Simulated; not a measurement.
Isolated molecules relaxed with PBE0-D4/def2-TZVP; ΔE leaves out vibrations. CCSD(T)/CBS is the MP2 limit (def2-TZVPP, def2-QZVPP) plus CCSD(T) − MP2 in def2-TZVPP, frozen cores. DFT in def2-TZVPP. B3LYP here is the variant with VWN-RPA as its local correlation; programs differ in this. HSE06 is defined as in plane-wave codes. For Br outer-core shells are correlated without core-valence functions, which leaves a few kJ/mol of doubt a bond. Scalar relativity is left out up to krypton. One conformer a species, not always the lowest.

Reaction (redistribution): `BCN=C` + `[SiH3]O[SiH2]Br` → `BO[SiH2]Br` + `C=NC[SiH3]`

```
             level  ΔE (kJ/mol)  difference from CCSD(T)/CBS
       LDA (SPW92)        -31.0                        -12.8
            PBE-D4        -28.5                        -10.3
         revPBE-D4        -28.7                        -10.5
           BLYP-D4        -24.3                         -6.1
         r2SCAN-D4        -19.9                         -1.7
            B97M-V        -17.3                          0.9
           PBE0-D4        -22.9                         -4.7
          B3LYP-D4        -19.8                         -1.6
        r2SCANh-D4        -18.9                         -0.7
        r2SCAN0-D4        -17.5                          0.7
          HSE06-D4        -23.2                         -5.0
          BHLYP-D4        -12.6                          5.6
      CAM-B3LYP-D4        -17.7                          0.5
           ωB97X-V        -18.2                          0.0
           ωB97M-V        -19.5                         -1.3
            B2PLYP        -19.4                         -1.2
          PBE-QIDH        -19.4                         -1.2
               PBE        -28.6                        -10.4
            revPBE        -27.7                         -9.5
              BLYP        -24.2                         -6.0
            r2SCAN        -19.9                         -1.7
              PBE0        -23.1                         -4.9
             B3LYP        -19.9                         -1.7
           r2SCANh        -18.9                         -0.7
             HSE06        -23.4                         -5.2
             BHLYP        -13.5                          4.7
         CAM-B3LYP        -18.0                          0.2
RPA@PBE/def2-TZVPP        -22.8                         -4.6
       HF/def2-SVP        -21.6                         -3.4
      MP2/def2-SVP        -40.9                        -22.7
     HF/def2-TZVPP         -5.2                         13.0
    MP2/def2-TZVPP        -19.7                         -1.5
SCS-MP2/def2-TZVPP        -17.2                          1.0
   CCSD/def2-TZVPP        -17.5                          0.7
CCSD(T)/def2-TZVPP        -20.8                         -2.6
     HF/def2-QZVPP         -4.1                         14.1
    MP2/def2-QZVPP        -17.8                          0.4
SCS-MP2/def2-QZVPP        -15.4                          2.8
      HF/CBS(def2)         -3.9                         14.3
     MP2/CBS(def2)        -17.1                          1.1
       CCSD(T)/CBS        -18.2                            0
```

Largest T1 diagnostic among the species: 0.012.

Leaving LDA and LC-ωPBE aside and taking each functional with its dispersion term where it has one, the values spread over 16.1 kJ/mol, from revPBE-D4 to BHLYP-D4. At CCSD(T), def2-SVP lies −24.2 kJ/mol from the extrapolated value and def2-TZVPP −2.6 kJ/mol. In def2-TZVPP, CCSD(T) changes the Hartree–Fock value by −15.6 kJ/mol (the triples alone add −3.3 kJ/mol) and MP2 changes it by −14.4 kJ/mol.

CCSD(T)/CBS has its own doubt, a few kJ/mol and more with outer-core shells, so smaller differences from it don't rank the levels.

Wall-clock times of runs on species here (8 to 11 atoms): revPBE-D4/def2-TZVPP single point (4 runs), 1.6 to 2.8 s each on 2 to 4 threads; PBE0-D4/def2-TZVPP single point (4 runs), 2.3 to 4.5 s each on 2 to 4 threads; CCSD(T)/def2-SVP single point (4 runs), 3.4 to 6.5 s each on 2 to 4 threads; r2SCANh-D4/def2-TZVPP single point (4 runs), 4.5 to 6.5 s each on 2 to 4 threads; wB97M-V/def2-TZVPP single point (4 runs), 9 to 16 s each on 2 to 4 threads; PBE0-D4/def2-TZVP vibrational analysis (4 runs), 53 s to 3.3 min each on 2 to 4 threads, plus one NVIDIA H100 GPU for one of the runs. They ran on various AMD EPYC and Arm Neoverse processors. The hosts and some GPUs were shared, so the times are rough. The program was a development build.
